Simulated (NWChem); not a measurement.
System: Al2N2H4F4; SMILES of its parts [NH2][Al]([F])[F].[NH2][Al]([F])[F]

Here is an NWChem input.

```
start job
memory heap 200 mb stack 900 mb global 1100 mb
geometry units angstroms noautoz
  Al     0.000000     1.385047     0.000000
  Al     0.000000    -1.385047     0.000000
  N      0.000000     0.000000     1.353839
  H     -0.819951     0.000000     1.963737
  H      0.819951     0.000000     1.963737
  F      1.448292     2.207197     0.000000
  F     -1.448292     2.207197     0.000000
  N      0.000000     0.000000    -1.353839
  H     -0.819951     0.000000    -1.963737
  H      0.819951     0.000000    -1.963737
  F      1.448292    -2.207197     0.000000
  F     -1.448292    -2.207197     0.000000
end
basis spherical
  Al library def2-svp
  N library def2-svp
  H library def2-svp
  F library def2-svp
end
dft
  xc r2scan
  grid fine
  iterations 150
  mulliken
end
task dft gradient
```

NWChem printed, in part:

```
             Northwest Computational Chemistry Package (NWChem) 7.3.0
             --------------------------------------------------------

 D2H symmetry detected

                             Geometry "geometry" -> ""
                             -------------------------

 Output coordinates in angstroms (scale by  1.889725989 to convert to a.u.)

  No.       Tag          Charge          X              Y              Z
 ---- ---------------- ---------- -------------- -------------- --------------
    1 Al                  13.0000     0.00000000     1.38504700     0.00000000
    2 Al                  13.0000     0.00000000    -1.38504700     0.00000000
    3 N                    7.0000     0.00000000     0.00000000     1.35383900
    4 H                    1.0000    -0.81995100     0.00000000     1.96373700
    5 H                    1.0000     0.81995100     0.00000000     1.96373700
    6 F                    9.0000     1.44829200     2.20719700     0.00000000
    7 F                    9.0000    -1.44829200     2.20719700     0.00000000
    8 N                    7.0000     0.00000000     0.00000000    -1.35383900
    9 H                    1.0000    -0.81995100     0.00000000    -1.96373700
   10 H                    1.0000     0.81995100     0.00000000    -1.96373700
   11 F                    9.0000     1.44829200    -2.20719700     0.00000000
   12 F                    9.0000    -1.44829200    -2.20719700     0.00000000

 Effective nuclear repulsion energy (a.u.)     573.6266393051

      Symmetry information
      --------------------

 Group name             D2h
 Group number             26
 Group order               8
 No. of unique centers     4

                                 NWChem DFT Module
                                 -----------------

 Summary of "ao basis" -> "ao basis" (spherical)
 ------------------------------------------------------------------------------
       Tag                 Description            Shells   Functions and Types
 ---------------- ------------------------------  ------  ---------------------
 Al                         def2-svp                 8       18   4s3p1d
 N                          def2-svp                 6       14   3s2p1d
 H                          def2-svp                 3        5   2s1p
 F                          def2-svp                 6       14   3s2p1d

      Symmetry analysis of basis
      --------------------------

        ag         30
        au          7
        b1g        16
        b1u        19
        b2g        12
        b2u        23
        b3g        12
        b3u        21

            General Information
            -------------------
          SCF calculation type: DFT
          Wavefunction type:  closed shell.
          No. of atoms     :    12
          No. of electrons :    80
           Alpha electrons :    40
            Beta electrons :    40
          Charge           :     0
          Spin multiplicity:     1
          Use of symmetry is: on ; symmetry adaption is: on
          Maximum number of iterations: 150
          AO basis - number of functions:   140
                     number of shells:    64
          Convergence on energy requested:  1.00D-06
          Convergence on density requested:  1.00D-05
          Convergence on gradient requested:  5.00D-04

              XC Information
              --------------
                      r^2SCAN Method XC Functional
               r^2SCAN metaGGA Exchange Functional  1.000
                     r^2SCAN Correlation Potential  1.000

             Grid Information
             ----------------
          Grid used for XC integration:  fine
          Radial quadrature: Mura-Knowles
          Angular quadrature: Lebedev.
          Tag              B.-S. Rad. Rad. Pts. Rad. Cut. Ang. Pts.
          ---              ---------- --------- --------- ---------
          Al                  1.25      123          11.0       770
          N                   0.65       70          10.0       590
          H                   0.35       60          11.0       590
          F                   0.50       70          11.0       590
          Grid pruning is: on
          Number of quadrature shells:   323
          Spatial weights used:  Erf1

      Superposition of Atomic Density Guess
      -------------------------------------

 Sum of atomic energies:        -991.23835911

      Non-variational initial energy
      ------------------------------

 Total energy =    -993.124744
 1-e energy   =   -2521.490480
 2-e energy   =     954.739096
 HOMO         =      -0.438805
 LUMO         =      -0.037180

      Symmetry analysis of molecular orbitals - initial
      -------------------------------------------------

  Numbering of irreducible representations:

     1 ag          2 au          3 b1g         4 b1u         5 b2g
     6 b2u         7 b3g         8 b3u

  Orbital symmetries:

     1 ag          2 b2u         3 ag          4 b2u         5 b1g
     6 b3u         7 ag          8 b1u         9 ag         10 b2u
    11 b3u        12 b1g        13 ag         14 b2u        15 b1u
    16 b3g        17 ag         18 b2u        19 b3u        20 b1g
    21 ag         22 b1u        23 ag         24 b2u        25 b3u
    26 b1g        27 ag         28 b3g        29 b2u        30 b2g
    31 b3u        32 b1u        33 au         34 b1g        35 ag
    36 b3u        37 b2g        38 b1u        39 b2u        40 b3g
    41 ag         42 b2u        43 b1u        44 ag         45 b3u
    46 b3u        47 b3g        48 b2g        49 b1u        50 b1g

     ---------------------------------------------
      Total Density - Mulliken Population Analysis
     ---------------------------------------------

    Atom       Charge   Shell Charges
 -----------   ------   -------------------------------------------------------
    1 Al  13    11.48   2.00  1.99  0.53  0.04  5.93  0.51  0.20  0.27
    2 Al  13    11.48   2.00  1.99  0.53  0.04  5.93  0.51  0.20  0.27
    3 N    7     7.74   1.99  1.01  0.47  2.51  1.76  0.00
    4 H    1     0.72   0.57  0.11  0.04
    5 H    1     0.72   0.57  0.11  0.04
    6 F    9     9.67   1.99  1.15  0.79  3.56  2.17  0.00
    7 F    9     9.67   1.99  1.15  0.79  3.56  2.17  0.00
    8 N    7     7.74   1.99  1.01  0.47  2.51  1.76  0.00
    9 H    1     0.72   0.57  0.11  0.04
   10 H    1     0.72   0.57  0.11  0.04
   11 F    9     9.67   1.99  1.15  0.79  3.56  2.17  0.00
   12 F    9     9.67   1.99  1.15  0.79  3.56  2.17  0.00

   convergence    iter        energy       DeltaE   RMS-Dens  Diis-err
 ---------------- ----- ----------------- --------- --------- ---------
 d= 0,ls=0.0,diis     1   -995.6235733921 -1.57D+03  1.76D-02  1.80D+00
 d= 0,ls=0.0,diis     2   -995.3571931625  2.66D-01  1.01D-02  5.40D+00
 d= 0,ls=0.0,diis     3   -995.8099635703 -4.53D-01  1.17D-03  3.46D-02
 d= 0,ls=0.0,diis     4   -995.8111600541 -1.20D-03  5.82D-04  1.91D-02
 d= 0,ls=0.0,diis     5   -995.8131934525 -2.03D-03  8.08D-05  3.48D-04
  Resetting Diis
 d= 0,ls=0.0,diis     6   -995.8132319095 -3.85D-05  1.45D-05  5.03D-06
 d= 0,ls=0.0,diis     7   -995.8132325045 -5.95D-07  3.41D-06  1.19D-07

         Total DFT energy =     -995.813232504542
      One electron energy =    -2528.556912987437
           Coulomb energy =     1053.740056756701
    Exchange-Corr. energy =      -94.623015578919
 Nuclear repulsion energy =      573.626639305113

 Numeric. integr. density =       80.000000609564

                  Occupations of the irreducible representations
                  ----------------------------------------------

                     irrep           alpha         beta
                     --------     --------     --------
                     ag               10.0         10.0
                     au                1.0          1.0
                     b1g               5.0          5.0
                     b1u               5.0          5.0
                     b2g               2.0          2.0
                     b2u               8.0          8.0
                     b3g               3.0          3.0
                     b3u               6.0          6.0

                       DFT Final Molecular Orbital Analysis
                       ------------------------------------

 Vector   38  Occ=2.000000D+00  E=-3.398941D-01  Symmetry=b1g
              MO Center= -1.4D-14,  2.3D-12, -1.1D-16, r^2= 7.3D+00
   Bfn.  Coefficient  Atom+Function         Bfn.  Coefficient  Atom+Function
  ----- ------------  ---------------      ----- ------------  ---------------
    65      0.259380   6 F  py               79     -0.259380   7 F  py
   117      0.259380  11 F  py              131     -0.259380  12 F  py
    64     -0.202644   6 F  px               78     -0.202644   7 F  px
   116      0.202644  11 F  px              130      0.202644  12 F  px
    68     -0.191955   6 F  py               82      0.191955   7 F  py

 Vector   39  Occ=2.000000D+00  E=-3.330107D-01  Symmetry=b2u
              MO Center=  3.4D-14,  5.5D-15, -2.8D-15, r^2= 5.0D+00
   Bfn.  Coefficient  Atom+Function         Bfn.  Coefficient  Atom+Function
  ----- ------------  ---------------      ----- ------------  ---------------
    41      0.291020   3 N  py               93      0.291020   8 N  py
    44     -0.226627   3 N  py               96     -0.226627   8 N  py
    65      0.225274   6 F  py               79      0.225274   7 F  py
   117      0.225274  11 F  py              131      0.225274  12 F  py
    68     -0.144493   6 F  py               82     -0.144493   7 F  py

 Vector   40  Occ=2.000000D+00  E=-3.168560D-01  Symmetry=b3g
              MO Center=  1.6D-15,  2.6D-14,  1.3D-14, r^2= 4.6D+00
   Bfn.  Coefficient  Atom+Function         Bfn.  Coefficient  Atom+Function
  ----- ------------  ---------------      ----- ------------  ---------------
    41      0.317998   3 N  py               93     -0.317998   8 N  py
    44     -0.259365   3 N  py               96      0.259365   8 N  py
    66     -0.219905   6 F  pz               80     -0.219905   7 F  pz
   118      0.219905  11 F  pz              132      0.219905  12 F  pz
    69      0.155454   6 F  pz               83      0.155454   7 F  pz

 Vector   41  Occ=0.000000D+00  E=-1.691782D-02  Symmetry=ag
              MO Center= -4.4D-15,  8.0D-15, -5.4D-15, r^2= 7.3D+00
   Bfn.  Coefficient  Atom+Function         Bfn.  Coefficient  Atom+Function
  ----- ------------  ---------------      ----- ------------  ---------------
     4      0.667059   1 Al s                22      0.667059   2 Al s
    39     -0.583762   3 N  s                91     -0.583762   8 N  s
    38     -0.234073   3 N  s                52      0.234550   4 H  s
    57      0.234550   5 H  s                90     -0.234073   8 N  s
   104      0.234550   9 H  s               109      0.234550  10 H  s

 Vector   42  Occ=0.000000D+00  E= 3.290525D-02  Symmetry=b1u
              MO Center=  1.0D-16, -5.7D-16,  9.2D-15, r^2= 7.5D+00
   Bfn.  Coefficient  Atom+Function         Bfn.  Coefficient  Atom+Function
  ----- ------------  ---------------      ----- ------------  ---------------
    39      0.707806   3 N  s                91     -0.707806   8 N  s
    13     -0.447613   1 Al pz               31     -0.447613   2 Al pz
    52     -0.350479   4 H  s                57     -0.350479   5 H  s
   104      0.350479   9 H  s               109      0.350479  10 H  s
    38      0.197670   3 N  s                90     -0.197670   8 N  s

 Vector   43  Occ=0.000000D+00  E= 3.959683D-02  Symmetry=b3u
              MO Center= -7.9D-16, -2.6D-14, -1.3D-14, r^2= 4.7D+00
   Bfn.  Coefficient  Atom+Function         Bfn.  Coefficient  Atom+Function
  ----- ------------  ---------------      ----- ------------  ---------------
    11      0.548441   1 Al px               29      0.548441   2 Al px
    52      0.460995   4 H  s                57     -0.460995   5 H  s
   104      0.460995   9 H  s               109     -0.460995  10 H  s
    43      0.231116   3 N  px               95      0.231116   8 N  px
    51      0.225980   4 H  s                56     -0.225980   5 H  s

     ---------------------------------------------
      Total Density - Mulliken Population Analysis
     ---------------------------------------------

    Atom       Charge   Shell Charges
 -----------   ------   -------------------------------------------------------
    1 Al  13    11.98   2.00  1.98  0.56 -0.03  5.93  0.77  0.34  0.44
    2 Al  13    11.98   2.00  1.98  0.56 -0.03  5.93  0.77  0.34  0.44
    3 N    7     7.57   1.99  0.99  0.50  2.45  1.64  0.01
    4 H    1     0.81   0.68  0.08  0.05
    5 H    1     0.81   0.68  0.08  0.05
    6 F    9     9.42   1.99  1.12  0.81  3.34  2.15  0.00
    7 F    9     9.42   1.99  1.12  0.81  3.34  2.15  0.00
    8 N    7     7.57   1.99  0.99  0.50  2.45  1.64  0.01
    9 H    1     0.81   0.68  0.08  0.05
   10 H    1     0.81   0.68  0.08  0.05
   11 F    9     9.42   1.99  1.12  0.81  3.34  2.15  0.00
   12 F    9     9.42   1.99  1.12  0.81  3.34  2.15  0.00

     -------------------------------------------
      Total Density - Lowdin Population Analysis
     -------------------------------------------

    Atom       Charge   Shell Charges
 -----------   ------   -------------------------------------------------------
    1 Al  13    12.58   2.00  1.92  0.42  0.15  5.81  0.94  0.54  0.79
    2 Al  13    12.58   2.00  1.92  0.42  0.15  5.81  0.94  0.54  0.79
    3 N    7     7.15   1.97  0.72  0.43  2.24  1.77  0.02
    4 H    1     0.89   0.58  0.19  0.13
    5 H    1     0.89   0.58  0.19  0.13
    6 F    9     9.24   1.98  1.01  0.77  3.22  2.27  0.00
    7 F    9     9.24   1.98  1.01  0.77  3.22  2.27  0.00
    8 N    7     7.15   1.97  0.72  0.43  2.24  1.77  0.02
    9 H    1     0.89   0.58  0.19  0.13
   10 H    1     0.89   0.58  0.19  0.13
   11 F    9     9.24   1.98  1.01  0.77  3.22  2.27  0.00
   12 F    9     9.24   1.98  1.01  0.77  3.22  2.27  0.00

     Multipole analysis of the density
     ---------------------------------

     L   x y z        total         alpha         beta         nuclear
     -   - - -        -----         -----         ----         -------
     0   0 0 0     -0.000000    -40.000000    -40.000000     80.000000

     1   1 0 0      0.000000      0.000000      0.000000      0.000000
     1   0 1 0      0.000000      0.000000      0.000000      0.000000
     1   0 0 1     -0.000000     -0.000000     -0.000000     -0.000000

[...]

                         DFT ENERGY GRADIENTS

    atom               coordinates                        gradient
                 x          y          z           x          y          z
   1 Al      0.000000   2.617359   0.000000    0.000000   0.000132   0.000000
   2 Al      0.000000  -2.617359   0.000000    0.000000  -0.000132  -0.000000
   3 N       0.000000   0.000000   2.558385    0.000000   0.000000   0.001946
   4 H      -1.549483   0.000000   3.710925    0.000956   0.000000  -0.001311
   5 H       1.549483   0.000000   3.710925   -0.000956   0.000000  -0.001311
   6 F       2.736875   4.170998   0.000000   -0.000508  -0.000117   0.000000
   7 F      -2.736875   4.170998   0.000000    0.000508  -0.000117   0.000000
   8 N       0.000000   0.000000  -2.558385    0.000000   0.000000  -0.001946
   9 H      -1.549483   0.000000  -3.710925    0.000956   0.000000   0.001311
  10 H       1.549483   0.000000  -3.710925   -0.000956  -0.000000   0.001311
  11 F       2.736875  -4.170998   0.000000   -0.000508   0.000117   0.000000
  12 F      -2.736875  -4.170998   0.000000    0.000508   0.000117   0.000000
```

Level: r2SCAN/def2-SVP. The geometry was optimised at PBE0/def2-SVP.
